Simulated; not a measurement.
A first, cheap relaxation of CH₉GeNSi (`[CH3][GeH2][SiH2]N`).

```yaml
crystal:
  periodic: [false, false, false]
  atoms:
    - {symbol: C, position_ang: [-1.352300, 1.184500, -0.502000]}
    - {symbol: Ge, position_ang: [-0.775800, 0.076400, 0.920700]}
    - {symbol: Si, position_ang: [1.392700, -0.509100, 0.494500]}
    - {symbol: N, position_ang: [1.606800, -1.321100, -1.080700]}
    - {symbol: H, position_ang: [-1.335500, 0.676700, -1.495400]}
    - {symbol: H, position_ang: [-0.768000, 2.155000, -0.562800]}
    - {symbol: H, position_ang: [-2.426900, 1.521900, -0.316500]}
    - {symbol: H, position_ang: [-1.608200, -1.181700, 0.971300]}
    - {symbol: H, position_ang: [-0.857900, 0.853400, 2.312900]}
    - {symbol: H, position_ang: [2.261800, 0.701300, 0.513400]}
    - {symbol: H, position_ang: [1.886200, -1.417800, 1.586100]}
    - {symbol: H, position_ang: [0.894400, -2.134400, -1.024300]}
    - {symbol: H, position_ang: [1.103200, -0.639900, -1.802400]}
basis:
  gaussian: {orbitals: def2-SVP}
hamiltonian: {xc: pbe, dispersion: d4}
relax: {f_tol: 0.03, max_steps: 200}
```

```sh
$ dft run in.yaml --threads 4 --pin off --events-out ev --progress --plain --max-ram 10444MiB
```

It prints (some lines left out):

```
Functional definition: PBE
mean field -67041.76900312 eV, -2463.7395683217 hartree, gradient 1.9e-5 eV, S^2 0.000000; 0 other end points of the search recorded, 0 dependent functions left out
relax step   1: F+E_penalty+E_count = -67042.04196102 eV  Δ(F+E_penalty+E_count) = +0.000e0 eV  max|allowed force component| = 2.584e0 eV/Å  Δτ_max = 0.0000 Å  (29 SCF iters, accepted)
mean field -67042.16062191 eV, -2463.7539600467 hartree, gradient 9.1e-6 eV, S^2 0.000000; 0 other end points of the search recorded, 0 dependent functions left out
relax step   2: F+E_penalty+E_count = -67042.42335295 eV  Δ(F+E_penalty+E_count) = -3.814e-1 eV  max|allowed force component| = 1.283e0 eV/Å  Δτ_max = 0.1519 Å  (29 SCF iters, accepted)
mean field -67042.23230355 eV, -2463.7565942981 hartree, gradient 8.3e-6 eV, S^2 0.000000; 0 other end points of the search recorded, 0 dependent functions left out
relax step   3: F+E_penalty+E_count = -67042.49229797 eV  Δ(F+E_penalty+E_count) = -6.895e-2 eV  max|allowed force component| = 4.213e-1 eV/Å  Δτ_max = 0.1475 Å  (28 SCF iters, accepted)
mean field -67042.25067927 eV, -2463.7572695935 hartree, gradient 6.9e-6 eV, S^2 0.000000; 0 other end points of the search recorded, 0 dependent functions left out
relax step   4: F+E_penalty+E_count = -67042.51109455 eV  Δ(F+E_penalty+E_count) = -1.880e-2 eV  max|allowed force component| = 2.641e-1 eV/Å  Δτ_max = 0.2000 Å  (29 SCF iters, accepted)
mean field -67042.26870246 eV, -2463.7579319336 hartree, gradient 2.3e-5 eV, S^2 0.000000; 0 other end points of the search recorded, 0 dependent functions left out
relax step   5: F+E_penalty+E_count = -67042.52875383 eV  Δ(F+E_penalty+E_count) = -1.766e-2 eV  max|allowed force component| = 6.792e-2 eV/Å  Δτ_max = 0.0594 Å  (28 SCF iters, accepted)
mean field -67042.27037418 eV, -2463.7579933680 hartree, gradient 2.4e-5 eV, S^2 0.000000; 0 other end points of the search recorded, 0 dependent functions left out
relax step   6: F+E_penalty+E_count = -67042.53050121 eV  Δ(F+E_penalty+E_count) = -1.747e-3 eV  max|allowed force component| = 2.501e-2 eV/Å  Δτ_max = 0.0653 Å  (28 SCF iters, accepted)
mean field -67042.27070392 eV, -2463.7580054858 hartree, gradient 2.4e-5 eV, S^2 0.000000; 0 other end points of the search recorded, 0 dependent functions left out
relax step   7: F+E_penalty+E_count = -67042.53101147 eV  Δ(F+E_penalty+E_count) = -5.103e-4 eV  max|allowed force component| = 8.628e-2 eV/Å  Δτ_max = 0.0643 Å  (28 SCF iters, accepted)
mean field -67042.27082337 eV, -2463.7580098754 hartree, gradient 2.2e-5 eV, S^2 0.000000; 0 other end points of the search recorded, 0 dependent functions left out
relax step   8: F+E_penalty+E_count = -67042.53125207 eV  Δ(F+E_penalty+E_count) = -2.406e-4 eV  max|allowed force component| = 2.445e-2 eV/Å  Δτ_max = 0.0151 Å  (29 SCF iters, accepted)
mean field -67042.27082337 eV, -2463.7580098754 hartree, gradient 2.2e-5 eV, S^2 0.000000; 1 other end points of the search recorded, 0 dependent functions left out
Total energy: -67042.53129440 eV, -2463.7675820092 hartree
Atom 0 at    -1.485165     1.304017    -0.474633 Å, force     0.003571    -0.005681    -0.001801 eV/Å
Atom 1 at    -0.812720     0.140605     0.980731 Å, force    -0.001729     0.006361    -0.001802 eV/Å
Atom 2 at     1.438324    -0.552517     0.487869 Å, force    -0.005532     0.006790    -0.004598 eV/Å
Atom 3 at     1.605535    -1.385673    -1.053141 Å, force    -0.024454    -0.021832     0.004269 eV/Å
Atom 4 at    -1.377574     0.791838    -1.451297 Å, force     0.000832     0.001128     0.003141 eV/Å
Atom 5 at    -0.908805     2.249235    -0.507858 Å, force    -0.000899    -0.000094     0.000417 eV/Å
Atom 6 at    -2.554479     1.546081    -0.319740 Å, force     0.000603    -0.001415     0.000134 eV/Å
Atom 7 at    -1.741963    -1.110491     1.063043 Å, force     0.003229     0.000413     0.000737 eV/Å
Atom 8 at    -0.947045     0.898194     2.336829 Å, force    -0.001165    -0.001732     0.000113 eV/Å
Atom 9 at     2.319237     0.669530     0.427853 Å, force     0.001564    -0.004713    -0.002844 eV/Å
Atom 10 at     1.942973    -1.476876     1.564581 Å, force     0.002806    -0.003230     0.003383 eV/Å
Atom 11 at     1.110973    -2.279461    -1.143699 Å, force     0.014637     0.011826     0.002880 eV/Å
Atom 12 at     1.431208    -0.829283    -1.895737 Å, force     0.006537     0.012178    -0.004027 eV/Å
Dipole moment:    -0.138071    -0.015083    -0.317737 e Å
```

Run time 13 s (4 threads of an Intel Xeon Platinum 8259CL on a shared host); peak host memory 0.2 GiB.
